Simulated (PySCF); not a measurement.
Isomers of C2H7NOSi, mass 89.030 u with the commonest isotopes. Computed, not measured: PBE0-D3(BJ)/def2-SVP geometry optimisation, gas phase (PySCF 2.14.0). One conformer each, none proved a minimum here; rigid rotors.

Problem. Order these by rotational constant B, smallest first.
A. `[CH3:1][O:2]/[CH:3]=[N:4]\[SiH3:5]` with C1–O2–C3–N4 0°
B. `[NH2:1][CH2:2][SiH2:3][CH:4]=[O:5]` with H–N1–C2–Si3 170° and -70°, N1–C2–Si3–C4 -60°, C2–Si3–C4–O5 -157°
C. `[CH3:1]/[CH:2]=[N:3]/[SiH2:4][OH:5]` with C2–N3–Si4–O5 120°, N3–Si4–O5–H 52°
D. `[CH2:1]=[CH:2][O:3][SiH2:4][NH2:5]` with C1–C2–O3–Si4 6°, C2–O3–Si4–N5 -67°, O3–Si4–N5–H 80° and -70°
E. `[CH2:1]=[N:2][SiH2:3][O:4][CH3:5]` with C1–N2–Si3–O4 126°, N2–Si3–O4–C5 58°
F. `[CH3:1]/[CH:2]=[N:3]\[SiH2:4][OH:5]` with C2–N3–Si4–O5 -137°, N3–Si4–O5–H -40°
G. `[CH3:1][O:2]/[CH:3]=[N:4]/[SiH3:5]` with C1–O2–C3–N4 0°

Solution. C (1738 MHz), G (1786 MHz), F (1971 MHz), B (2077 MHz), E (2333 MHz), A (2405 MHz), D (2660 MHz).

Problem. Order these by dipole moment, largest first.
A. `[CH3:1][O:2]/[CH:3]=[N:4]\[SiH3:5]` with C1–O2–C3–N4 0°
B. `[CH3:1]/[CH:2]=[N:3]\[SiH2:4][OH:5]` with C2–N3–Si4–O5 -137°, N3–Si4–O5–H -40°
C. `[CH2:1]=[N:2][SiH2:3][O:4][CH3:5]` with C1–N2–Si3–O4 126°, N2–Si3–O4–C5 58°
D. `[CH3:1][C:2](=[O:3])[NH:4][SiH3:5]` with C1–C2–N4–Si5 -179°
E. `[NH2:1][CH2:2][SiH2:3][CH:4]=[O:5]` with H–N1–C2–Si3 170° and -70°, N1–C2–Si3–C4 -60°, C2–Si3–C4–O5 -157°
F. `[CH3:1]/[CH:2]=[N:3]/[SiH2:4][OH:5]` with C2–N3–Si4–O5 120°, N3–Si4–O5–H 52°

Solution. E (4.05 D), D (3.51 D), B (2.37 D), F (1.85 D), A (1.69 D), C (0.97 D).

Problem. Order these by radius of gyration √(Σ m r²/M), largest first.
A. `[CH3:1]/[CH:2]=[N:3]\[SiH2:4][OH:5]` with C2–N3–Si4–O5 -137°, N3–Si4–O5–H -40°
B. `[CH2:1]=[CH:2][O:3][SiH2:4][NH2:5]` with C1–C2–O3–Si4 6°, C2–O3–Si4–N5 -67°, O3–Si4–N5–H 80° and -70°
C. `[CH2:1]=[N:2][SiH2:3][O:4][CH3:5]` with C1–N2–Si3–O4 126°, N2–Si3–O4–C5 58°
D. `[CH3:1][O:2]/[CH:3]=[N:4]/[SiH3:5]` with C1–O2–C3–N4 0°

Solution. D (1.873 Å), A (1.802 Å), C (1.716 Å), B (1.660 Å).

```
       SMILES  point group  Ia (u·Å²)  Ib (u·Å²)  Ic (u·Å²)      κ  μa (D)  μb (D)  μc (D)
  C=N[SiH2]OC           C1      56.79     216.60     250.97  -0.91    0.93    0.27    0.07
CO/C=N\[SiH3]           Cs      60.76     210.11     261.67  -0.85    1.23    1.16    0.00
C/C=N\[SiH2]O           C1      45.74     256.38     276.03  -0.97    2.33    0.37    0.15
  NC[SiH2]C=O           C1      63.48     243.31     282.17  -0.91    4.05    0.10    0.15
CC(=O)N[SiH3]      near Cs      51.63     210.20     252.59  -0.90    0.65    3.44    0.02
  C=CO[SiH2]N           C1      69.26     190.00     231.62  -0.81    0.48    1.39    0.64
CO/C=N/[SiH3]           Cs      34.12     282.91     307.92  -0.98    0.99    0.13    0.00
C/C=N/[SiH2]O           C1      37.58     290.78     307.95  -0.98    1.84    0.15    0.10
```

Time and hardware: 8 timed runs behind this (PBE0-D3(BJ)/def2-SVP geometry optimisation; inputs of 12 atoms) took 26 s to 1.9 min of wall time each (median 33 s), on one thread (processor not recorded).
